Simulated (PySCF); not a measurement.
## Quadrupole couplings in SMILES C[N]=[Mo-]([Cl])([Cl])([Cl])[Cl], [CH$_{3}$Cl$_{4}$MoN]-

Geometry:
| atom | x (Å) | y (Å) | z (Å) |
| --- | --- | --- | --- |
| Mo1 | 0.141 | -0.075 | -1.281 |
| N2 | 0.009 | 0.020 | 0.393 |
| C3 | -0.150 | 0.087 | 1.787 |
| H4 | -1.211 | 0.256 | 2.045 |
| H5 | 0.176 | -0.855 | 2.261 |
| H6 | 0.447 | 0.915 | 2.208 |
| Cl7 | 2.484 | -0.092 | -1.704 |
| Cl8 | 0.168 | 2.194 | -1.985 |
| Cl9 | -2.123 | -0.113 | -1.998 |
| Cl10 | 0.183 | -2.414 | -1.721 |

Total charge -1.

Spin multiplicity 2.

[PySCF integrals, density fitting: field gradients with picture change; PBE0/pcH-1 (dyall-v2z on Mo, pcH-1 with s functions decontracted on Cl), two-component X2C with spin–orbit coupling (screened-nuclear two-electron part), isolated molecule, Gaussian nuclear model, PBE0-D3(BJ)/def2-SVP geometry]

Quadrupole moments (barn): 95Mo -0.022, 35Cl -0.08165, 14N 0.02044. Density functionals give field gradients at transition metals only roughly, most of all for d10 centres.

Q: Give Vzz, the asymmetry η and eQq/h.

A: 
| nucleus | atoms | Vzz (au) | η | eQq/h (MHz) |
| --- | --- | --- | --- | --- |
| 95Mo | Mo1 | 1.866 | 0.00 | -9.65 |
| 35Cl | Cl7/Cl8/Cl9/Cl10 | 1.524 | 0.44 | -29.2 |
| 14N | N2 | 0.204 | 0.00 | 0.98 |

Q: What do the heavy atoms' gradients become without picture change?

A: 
```
atoms  with picture change  without
  Mo1                1.866    1.947
```

Vzz in au. Without picture change the untransformed operator acts on decoupled orbitals, whose amplitude near the nucleus is too large.

The PySCF run behind this (10 atoms in its input) took 17 min of wall time on one thread of Arm Neoverse V1, with a peak memory of 1.9 GiB. The host was shared with other jobs, which can slow a run.
